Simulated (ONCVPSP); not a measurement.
# Pseudopotential generation for aluminium: ONCV, PBE, scalar-relativistic.

Input for ONCVPSP 4.0.1:

```
# ATOM AND REFERENCE CONFIGURATION
# atsym  z   nc   nv     iexc    psfile
  Al 13.00    3    2        4      upf
#
#   n    l    f
    1    0    2.00
    2    0    2.00
    2    1    6.00
    3    0    1.50
    3    1    1.50
#
# PSEUDOPOTENTIAL AND OPTIMIZATION
# lmax
    2
#
#   l,   rc,      ep,       ncon, nbas, qcut
    0    2.25    0.00    3    8    2.50
    1    2.15    0.00    4    6    3.10
    2    2.15    0.36    4    8    4.20
#
# LOCAL POTENTIAL
# lloc, lpopt,  rc(5),   dvloc0
    2    5    2.15    0.00
#
# VANDERBILT-KLEINMAN-BYLANDER PROJECTORs
# l, nproj, debl
    0    1    1.70
    1    2    3.90
    2    0    1.40
#
# MODEL CORE CHARGE
# icmod, fcfact, rcfact
    0    0.00    0.00
#
# LOG DERIVATIVE ANALYSIS
# epsh1, epsh2, depsh
   -2.00    5.00    0.02
#
# OUTPUT GRID
# rlmax, drl
    6.00    0.01
#
# TEST CONFIGURATIONS
# ncnf
    4
# nvcnf
#   n    l    f
    2
    3    0    2.00
    3    1    1.00
#
    2
    3    0    2.00
    3    1    0.00
#
    2
    3    0    1.00
    3    1    0.00
#
    2
    3    0    2.00
    3    1    0.50
#
```

Command:

```bash
oncvpsp.x < Al.dat > Al.out
```

Output (shortened: citation, most of the input echo, consistency checks and plot data are left out):

```
ONCVPSP  (Optimized Norm-Conservinng Vanderbilt PSeudopotential)
scalar-relativistic version 4.0.1

test_data: must have ncon+3 <= nbas <= ncon+5, l=   1
 for nproj=2
ERROR: test_data found   1 ERROR; stopping
```

The run stopped because the input breaks a rule of the program on the basis size: nbas must lie between ncon + 3 and ncon + 5.

The run took about 0.01 s on one core of a shared server CPU.
